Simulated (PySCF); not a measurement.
A single-point calculation

[Dy(NCS)2]+ (singlet in the valence; each metal's 4f electrons, 9 of them, lie in its core potential, out of spins and levels). PySCF 2.14.0, RKS PBE0, Dy lcecp-1-SVP with ECP55, N def2-SVP, C def2-SVP, S def2-SVP; non-relativistic Hamiltonian with scalar-relativistic core potentials where named; density fitting; no spin-orbit coupling. The geometry is an unrelaxed template.

```python
mol = gto.M(atom='''
Dy     0.00000     0.00000     0.00000
N      2.12850     0.00000     0.95260
C      3.21470     0.00000     1.43870
S      4.68430     0.00000     2.09630
N     -2.12850     0.00000     0.95260
C     -3.21470     0.00000     1.43870
S     -4.68430     0.00000     2.09630''',
    basis={'Dy': 'lcecp-1-SVP', 'N': 'def2-SVP', 'C': 'def2-SVP', 'S': 'def2-SVP'},
    ecp={'Dy': 'lcecp-1-SVP'},
    charge=1, spin=0)
mf = dft.RKS(mol, xc='PBE0')
mf.grids.atom_grid = (50, 194)  # f atoms: unpruned, at least (60, 302)
mf = mf.density_fit()  # fitting sets: Dy AutoAux, N def2-universal-JKFIT, C def2-universal-JKFIT, S def2-universal-JKFIT
mf.conv_tol = 1e-08; mf.max_cycle = 55
mf.kernel(dm0)  # dm0: free metal ions and neutral atoms
```

Run from Python with OMP_NUM_THREADS=2; the lines above give its settings. Where DIIS fails, smearing, a level shift and second-order steps follow.
It took 4 s on 2 threads of AMD EPYC 7R43 64-Core Processor (Zen 3), with other jobs on the host, peak memory 0.62 GiB.

(1) Where do the frontier levels lie, over both spins?

(2) What are the Mulliken charges and spins?

An lcecp potential fixes the number of 4f electrons, so in runs with it no electron can move into or out of that shell.

## Answers

(1) HOMO -10.68 eV, LUMO -8.19 eV. The 4f levels lie in the core potential and are missing.

(2) 
```tsv
atom	charge (e)	spin (e)
Dy1	1.622	0.000
N2	-0.369	0.000
C3	0.039	0.000
S4	0.019	0.000
N5	-0.369	0.000
C6	0.039	0.000
S7	0.019	0.000
```
The spin of the 4f electrons in the core isn't counted.
